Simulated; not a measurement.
Results of a calculation; reference values are marked as such.
Ionisation ladder of americium, from Am22+ to Am43+. Each ion is in the ground configuration listed by NIST, and IE = E(next ion) - E(this ion). Code: a radial shooting solver on a logarithmic mesh with Libxc functionals. Model: scalar-relativistic Kohn-Sham, LDA (Slater exchange, VWN5 correlation), spin-polarised, spherical densities, finite nucleus; open shells are filled with parallel spins first (spin-orbit coupling, left out, can overturn this in heavy ions); Fermi nuclear charge, rms radius 5.9048 fm.

| species | configuration | E (hartree) | IE, Delta-SCF (eV) | -e(HOMO) (eV) | HOMO | IE, NIST (eV) | kind | error (eV) |
|---|---|---|---|---|---|---|---|---|
| Am22+ | [Xe] 4f14 5d5 | -30178.8629 | 581.95 | 567.16 | 5d up | 571 | theory | +10.9 |
| Am23+ | [Xe] 4f14 5d4 | -30157.4767 | 612.49 | 597.56 | 5d up | 616 | theory | -3.5 |
| Am24+ | [Xe] 4f14 5d3 | -30134.9681 | 643.33 | 628.28 | 5d up | 646 | theory | -2.7 |
| Am25+ | [Xe] 4f14 5d2 | -30111.3261 | 674.44 | 659.28 | 5d up | 680 | theory | -5.6 |
| Am26+ | [Xe] 4f14 5d1 | -30086.5408 | 705.77 | 690.52 | 5d up | 711 | theory | -5.2 |
| Am27+ | [Xe] 4f14 | -30060.6042 | 878.92 | 862.53 | 5p | 870 | theory | +8.9 |
| Am28+ | [Kr] 4d10 4f14 5s2 5p5 | -30028.3046 | 913.14 | 896.77 | 5p down | 900 | theory | +13.1 |
| Am29+ | [Kr] 4d10 4f14 5s2 5p4 | -29994.7473 | 947.23 | 930.99 | 5p down | 940 | theory | +7.2 |
| Am30+ | [Kr] 4d10 4f14 5s2 5p3 | -29959.9373 | 988.98 | 972.15 | 5p up | 980 | theory | +9.0 |
| Am31+ | [Kr] 4d10 4f14 5s2 5p2 | -29923.5930 | 1024.2 | 1007.4 | 5p up | 1090 | theory | -65.8 |
| Am32+ | [Kr] 4d10 4f14 5s2 5p1 | -29885.9551 | 1059.2 | 1042.5 | 5p up | 1130 | theory | -70.8 |
| Am33+ | [Kr] 4d10 4f14 5s2 | -29847.0310 | 1238.9 | 1220.9 | 5s | 1240 | theory | -1.1 |
| Am34+ | [Kr] 4d10 4f14 5s1 | -29801.5020 | 1280.1 | 1262.0 | 5s up | 1280 | theory | +0.1 |
| Am35+ | [Kr] 4d10 4f14 | -29754.4588 | 1516.2 | 1483.4 | 4f | 1410 | theory | +106.2 |
| Am36+ | [Kr] 4d10 4f13 | -29698.7401 | 1583.4 | 1550.2 | 4f down | 1490 | theory | +93.4 |
| Am37+ | [Kr] 4d10 4f12 | -29640.5514 | 1651.6 | 1617.9 | 4f down | 1570 | theory | +81.6 |
| Am38+ | [Kr] 4d10 4f11 | -29579.8562 | 1720.8 | 1686.6 | 4f down | 1650 | theory | +70.8 |
| Am39+ | [Kr] 4d10 4f10 | -29516.6185 | 1790.9 | 1756.3 | 4f down | 1730 | theory | +60.9 |
| Am40+ | [Kr] 4d10 4f9 | -29450.8035 | 1862.0 | 1827.0 | 4f down | 1820 | theory | +42.0 |
| Am41+ | [Kr] 4d10 4f8 | -29382.3767 | 1934.0 | 1898.5 | 4f down | 1900 | theory | +34.0 |
| Am42+ | [Kr] 4d10 4f7 | -29311.3049 | 2024.0 | 1987.6 | 4f up | 1980 | theory | +44.0 |
| Am43+ | [Kr] 4d10 4f6 | -29236.9235 | 2098.9 | 2062.1 | 4f up | 2070 | theory | +28.9 |

Reference values: NIST Atomic Spectra Database (exp. = measured, semi-emp. = semi-empirical, theory = theoretical value adopted there). The ionisation energy per charge of the ion left behind rises most, in proportion, at Am27+ ([Xe] 4f14), from 26.140 to 31.390 eV. Open shells are spherical and high-spin; term and fine-structure splittings are not resolved. Spin-orbit splitting is averaged out at the scalar-relativistic level.

Run times: 23 timed runs behind this needed 0.19 to 0.26 s of wall time each (median 0.21 s), on one thread (processor not recorded).
